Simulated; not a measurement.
**Telling isomers of H6O2SSi2 apart by their spectra**

These gas-phase data were calculated for one isomer of H6O2SSi2 at PBE0-D3(BJ)/def2-SVP (harmonic, unscaled wavenumbers; equilibrium rotational constants with average atomic masses):

```
rotational constants            : 4.238, 1.595, 1.248 GHz
all wavenumbers above 1500 cm⁻¹ : 3928, 3923, 2336, 2260, 2252, 2232
```

Candidates:

(1) `O[SiH](O)S[SiH3]`, a singlet
(2) `O[Si@H](S)O[SiH3]`, a singlet

Question: Assign the data to one candidate and say why.

Answer: Candidate (1). No mode falls between 2500 and 2800 cm⁻¹, where the S–H stretch of (2) would stand.

The same quantities for all candidates:

```tsv
	rotational constants (GHz)	wavenumbers above 1500 cm⁻¹	E above the lowest, PBE0-D3(BJ)/def2-SVP (kcal/mol)
(1)	4.238, 1.595, 1.248	3928, 3923, 2336, 2260, 2252, 2232	6.2
(2)	3.367, 1.517, 1.118	3921, 2715, 2303, 2261, 2242, 2241	0.0
```

Harmonic stretches to hydrogen usually lie a few per cent above observed fundamentals. Each candidate is one conformer. Programs: an electronic-structure code.

Run times: 4 timed runs behind this (inputs of 11 atoms) took 79 s to 3.1 min of wall time each, on 2 threads of Intel Xeon Platinum 8375C (Ice Lake). The hosts were shared, so the times are rough. The program was a development build.
